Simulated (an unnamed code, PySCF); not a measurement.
Gas-phase reaction R1 + 2 R2 + R3 + 3 R4 → 6 P1 + P2, each structure at its B3LYP-D3(BJ)/def2-SVP stationary point, reached from a drawn start (curvature not checked).
R1, CH4 (SMILES C) (charge 0, multiplicity 1, Z-matrix in Å and degrees):
```
C
H 1 1.0993
H 1 1.0993 2 109.47
H 1 1.0993 2 109.47 3 -120.00
H 1 1.0993 2 109.47 3 120.00
```
P1: H2 (SMILES [H][H]), charge 0, multiplicity 1.
R2, H2O (SMILES O) (charge 0, multiplicity 1):
```xyz
3

O      0.000     0.000     0.401
H      0.000     0.757    -0.200
H      0.000    -0.757    -0.200
```
R3: HCl (SMILES Cl), charge 0, multiplicity 1.
R4: SiH4 (SMILES [SiH4]), charge 0, multiplicity 1.
P2: CH9ClO2Si3 (SMILES C[Si](Cl)(O[SiH3])O[SiH3]), charge 0, multiplicity 1.

```csv
level,reaction energy (eV),"minus MP2/CBS(cc-pV(T+d)Z, cc-pV(Q+d)Z) + ΔCCSD(T)/cc-pV(D+d)Z"
HF/cc-pV(T+d)Z,-3.578,0.552
HF/cc-pV(Q+d)Z,-3.580,0.550
SVWN5/def2-TZVPP,-3.848,0.282
PBE-D3(BJ)/def2-TZVPP,-3.810,0.320
PBE-D4/def2-TZVPP,-3.884,0.246
BLYP/def2-TZVPP,-3.582,0.548
r2SCAN/def2-TZVPP,-4.223,-0.093
B3LYP/def2-TZVPP,-3.634,0.496
B3LYP-D3(BJ)/def2-TZVPP,-4.131,-0.001
B3LYP-D4/def2-TZVPP,-4.177,-0.047
PBE0-D3(BJ)/def2-TZVPP,-3.805,0.325
M06-2X/def2-TZVPP,-4.639,-0.509
MP2/cc-pV(D+d)Z,-3.652,0.478
MP2/cc-pV(T+d)Z,-4.555,-0.425
MP2/cc-pV(Q+d)Z,-4.591,-0.460
"MP2/CBS(cc-pV(T+d)Z, cc-pV(Q+d)Z)",-4.615,-0.485
SCS-MP2/cc-pV(Q+d)Z,-4.342,-0.212
CCSD/cc-pV(D+d)Z,-3.035,1.095
CCSD(T)/cc-pV(D+d)Z,-3.167,0.963
"MP2/CBS(cc-pV(T+d)Z, cc-pV(Q+d)Z) + ΔCCSD(T)/cc-pV(D+d)Z",-4.130,0.000
```

 The comparison column counts from a level with limits of its own.

P less R. No zero-point or thermal terms. One arrangement of each flexible species, with no search for the lowest.

Cores are frozen in the correlated methods. CBS(a, b) extrapolates the correlation energy as X⁻³ and adds the Hartree–Fock energy of set b.

Run with the unnamed code (Gaussian basis) for Hartree–Fock, density functionals and correlated methods; PySCF for M06-2X and the D3/D4 terms. All values are computed, each at the level named.

The unnamed code is a first-principles code.
